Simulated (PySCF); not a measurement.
Intended: HOSi (SMILES [OH+]=[Si]), charge +1, singlet, geometry from GFN2-xTB, BLYP/aug-cc-pVDZ (PySCF).

Input for PySCF:
```python
from pyscf import gto, scf, dft

mol = gto.Mole()
mol.atom = '''
    O    -0.00000000   -0.00000000   -0.88835384
    Si    0.00000000    0.00000000    0.64027396
    H    -0.00000000   -0.00000000   -1.85700467
'''
mol.basis = 'aug-cc-pvdz'
mol.charge = 1
mol.verbose = 5
mol.unit = 'Bohr'
mol.build()

mf = dft.RKS(mol)
mf.xc = 'blyp'
mf.kernel()
mf.analyze()
```

What the program printed (banner, timings and long lists left out):

```
PySCF version 2.14.0

[INPUT] verbose = 5
[INPUT] max_memory = 4000
[INPUT] num. atoms = 3
[INPUT] num. electrons = 22
[INPUT] charge = 1
[INPUT] spin (= nelec alpha-beta = 2S) = 0
[INPUT] symmetry False subgroup None
[INPUT] Mole.unit = Bohr
[INPUT] Symbol           X                Y                Z      unit          X                Y                Z       unit  Magmom
[...]
[INPUT] ---------------- BASIS SET ----------------
[INPUT] l, kappa, [nprim/nctr], expnt,             c_1 c_2 ...
[INPUT] O
[...]
                                1759              0.00547 -0.001263
                                400.8             0.027837 -0.006267
                                113.7             0.1048 -0.025716
                                37.03             0.283062 -0.070924
                                13.27             0.448719 -0.165411
                                5.025             0.270952 -0.116955
                                1.013             0.015458 0.557368
[...]
                                3.854             0.228913
                                1.046             0.508728
[...]
[INPUT] H
[...]
                                1.962             0.137977
                                0.4446            0.478148
[...]
[INPUT] Si
[...]
                                11820             0.00209717 -0.000555116 0.000142236
                                2692              0.0108506 -0.00293805 0.000752185
                                763.4             0.0436754 -0.0117687 0.00302279
                                249.6             0.137653 -0.0402907 0.0103677
                                90.28             0.316644 -0.100609 0.0262563
                                35.29             0.418581 -0.196528 0.0523989
                                14.51             0.210212 -0.102382 0.0290959
                                4.053             0.0144952 0.52719 -0.178003
                                1.482             -0.0020359 0.593251 -0.346874
                                0.2517            0.000624186 0.0332652 0.62302
[...]
                                74.42             0.0298811 -0.00630328
                                23.48             0.127212 -0.0288255
                                8.488             0.320943 -0.069456
                                3.217             0.455429 -0.119493
                                1.229             0.268563 -0.0199581
[...]
converged SCF energy = -361.491504511474
Total Energy =                        -361.491504511473750
[...]
0 O 4dxz         0.24310   0.00000  -0.00000   0.00000
0 O 4dx2-y2     -0.00000   0.00000   0.00000   0.00000
1 Si 1s          0.00000  -0.00034  -0.00119   0.00102
1 Si 2s         -0.00000   0.00644   0.00465  -0.00411
1 Si 3s         -0.00000  -0.02154   0.04368   0.02456
1 Si 4s         -0.00000   0.01663  -0.42781   0.36444
1 Si 5s          0.00000   0.00679   0.23915  -0.09257
1 Si 2px         0.00569   0.00000   0.00000  -0.00000
1 Si 2py         0.00034   0.00000  -0.00000  -0.00000
1 Si 2pz         0.00000  -0.00846   0.00026  -0.00076
1 Si 3px        -0.02865  -0.00000  -0.00000   0.00000
1 Si 3py        -0.00174  -0.00000  -0.00000   0.00000
1 Si 3pz         0.00000   0.03206  -0.01390  -0.01184
1 Si 4px        -0.12536  -0.00000  -0.00000   0.00000
1 Si 4py        -0.00760  -0.00000  -0.00000  -0.00000
1 Si 4pz         0.00000  -0.09008   0.17620  -0.25321
1 Si 5px         0.02504   0.00000   0.00000   0.00000
1 Si 5py         0.00152   0.00000   0.00000  -0.00000
1 Si 5pz        -0.00000   0.01746  -0.06311   0.04383
1 Si 3dxy       -0.00000   0.00000   0.00000  -0.00000
1 Si 3dyz       -0.00082   0.00000  -0.00000  -0.00000
1 Si 3dz^2      -0.00000  -0.17720   0.10928  -0.07232
1 Si 3dxz       -0.01347  -0.00000  -0.00000   0.00000
1 Si 3dx2-y2     0.00000  -0.00000  -0.00000  -0.00000
1 Si 4dxy        0.00000   0.00000   0.00000  -0.00000
1 Si 4dyz        0.00433   0.00000  -0.00000   0.00000
1 Si 4dz^2      -0.00000   0.05161   0.04035   0.08500
1 Si 4dxz        0.07141   0.00000   0.00000  -0.00000
1 Si 4dx2-y2    -0.00000  -0.00000  -0.00000   0.00000
2 H 1s           0.00000  -0.04765  -0.10971  -0.11288
2 H 2s           0.00000   0.14793  -0.10091   0.23188
2 H 3s          -0.00000  -0.13700  -0.01214  -0.13095
2 H 2px         -0.57853  -0.00000  -0.00000   0.00000
2 H 2py         -0.03508   0.00000  -0.00000   0.00000
2 H 2pz          0.00000  -0.28547  -0.39528  -0.56739
2 H 3px          0.46764   0.00000   0.00000   0.00000
2 H 3py          0.02836  -0.00000  -0.00000   0.00000
2 H 3pz         -0.00000   0.45679   0.07330   0.21519
 ** Mulliken pop on meta-lowdin orthogonal AOs  **
 ** Mulliken pop  **
 ** Mulliken atomic charges  **
charge of    0O =     -0.85598
charge of    1Si =      1.35178
charge of    2H =      0.50419

WARN: System has nonzero charge 1; the dipole moment is origin-dependent.
Location of origin: [0. 0. 0.]

Dipole moment(X, Y, Z, Debye):  0.00000, -0.00000, -1.75025
```

**Question.** Diagnose this run.

**Answer.** unit='Bohr' was typed over coordinates in ångström. The run ends without an error, but with the wrong result: -361.49150 Eh against -365.03597 Eh for the correct input (3.54 Eh). Signs: nuclear repulsion 87.13 Eh in place of 46.11 Eh. Mend: drop the unit.
```diff
 mol.charge = 1
-mol.unit = 'Bohr'
 mol.build()
```
